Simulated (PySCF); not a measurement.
# A fit for the 29Si shielding

GIAO PBE0/pcSseg-1 on GFN2-xTB geometries (PySCF 2.14, gas phase, non-relativistic):

```tsv
SMILES	IAO charge (e) of Si	σ(Si) (ppm)
FC[C@H]([SiH3])C(Cl)Cl	0.595	416.7
C=C[SiH2][C@@H](CF)C(Cl)Cl	0.746	390.5
C#C[SiH2][C@@H](CF)C(Cl)Cl	0.773	412.9
FC[C@H]([SiH2]F)C(Cl)Cl	1.089	343.8
FC[SiH2][C@H](CF)C(Cl)Cl	0.745	392.1
```

(1) Fit σ(Si) as a line in the IAO charge of Si. How well does it hold?

(2) A further member, `FC[C@H]([SiH2]CCl)C(Cl)Cl`, has x = 0.762. What does the line predict, and what does the calculation give?

Results:

(1) σ = 508.3 − 148.3 x, with x in e; correlation -0.93, rms deviation 9.7 ppm, largest 19.2 ppm at `C#C[SiH2][C@@H](CF)C(Cl)Cl`. A charge says how many electrons sit at the atom, not how easily they circulate, so such a line holds only within like compounds.

(2) The line gives 395.3 ppm; the calculation 385.1 ppm, a difference of -10.2 ppm, within the usual scatter of the fit.

Run times: 6 timed runs behind this (PBE0/pcSseg-1 NMR shielding; inputs of 14 to 18 atoms) took 33 to 76 s of wall time each (median 52 s), on one thread of Arm Neoverse V1. The hosts were shared, so the times are rough.
